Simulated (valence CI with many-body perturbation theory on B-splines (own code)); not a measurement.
# Hyperfine factors and g values of Hs LXX

Method: configuration interaction combined with many-body perturbation theory (CI+MBPT): three valence electrons over a frozen Dirac-Fock core [Kr], radial functions for each j: 7 s, 7 p, 8 d, 6 f, 4 g, 1 h, with the one-electron correlation potential Σ1 (screened to all orders), the two-electron term Σ2, the three-electron term Σ3, Breit, model QED; selected single and double excitations, second order for the rest, scaled by the run's own slope (own B-spline code, finite nucleus).

No measured spectrum was set against this ion. As an estimate, large intervals hold to a few tenths of a per cent, small ones and those within an open d or f shell to about a per cent. Excitations out of the core, of the other parity, are not computed and may begin above about 237 eV (a cautious bound); beyond it only levels of the ground parity were kept, without lifetimes.

A/g_I is the dipole constant over the nuclear g factor μ/I (μ in nuclear magnetons, uniformly magnetised nucleus), B/Q the quadrupole constant per barn. Both hold the static response of the core; the bare values leave it out. Large factors of s and p1/2 electrons are usually good to 5 to 10 %; those of open d and f shells near neutrality can be off by tens of per cent, and small factors of p3/2, d and f electrons come from cancelling terms and can be off by a factor of two or in sign, in half-filled shells by more. B is blank for J = 1/2, where it vanishes, and for nearly pure S terms. Energies count from the lowest level.

Levels are named by their leading jj configuration (3d3/2^4 stands for four electrons in 3d with j = 3/2), which in mixed levels can hold well under half, so a name can repeat and another be missing. Letters in brackets count levels of one name in rising energy.

```tsv
Level	E (eV)	g	A/g_I (MHz)	A/g_I bare	B/Q (MHz/b)	B/Q bare
(4d3/2^3) J=3/2	0.00	0.763	135000	133000	-108000	-105000
(4d3/2^2 4d5/2) J=5/2 [a]	127.62	1.060	72800	73900	-60200	-58800
(4d3/2^2 4d5/2) J=3/2	131.13	1.144	56900	58800	-11200	-10700
(4d3/2^2 4d5/2) J=9/2	134.39	1.017	84500	85200	105000	100000
(4d3/2^2 4d5/2) J=7/2	134.92	1.025	81800	82600	45400	43400
(4d3/2^2 4d5/2) J=1/2	134.94	1.757	-74100	-66400		
(4d3/2^2 4d5/2) J=5/2 [b]	151.33	1.189	48000	50300	174000	168000
(4d3/2 4d5/2^2) J=7/2 [a]	260.91	1.141	54400	56200	-26100	-25600
(4d3/2 4d5/2^2) J=9/2	264.64	1.124	60500	62200	17900	16400
(4d3/2 4d5/2^2) J=3/2 [a]	267.43	1.084	70800	72200	-92100	-88800
(4d3/2 4d5/2^2) J=5/2 [a]	269.51	1.340	9620	13100	97700	94000
(4d3/2 4d5/2^2) J=1/2	269.55	1.558	-41300	-35900		
(4d3/2 4d5/2^2) J=11/2	270.80	1.079	69700	70900	197000	190000
(4d3/2 4d5/2^2) J=7/2 [b]	276.32	1.068	73300	74500	43100	42200
(4d3/2 4d5/2^2) J=5/2 [b]	276.88	1.061	76400	77600	-34100	-32900
(4d3/2 4d5/2^2) J=3/2 [b]	290.39	0.838	125000	124000	135000	131000
(4d5/2^3) J=9/2	398.10	1.178	46200	48200	4550	4420
(4d5/2^3) J=3/2	406.68	1.175	46400	48400	1400	1320
(4d5/2^3) J=5/2	413.14	1.178	46200	48200	4150	4010
```

Cost: the calculation behind this took 26 s on one thread of Intel Xeon at 2.3 GHz. The host was shared with other jobs, which can slow a run.
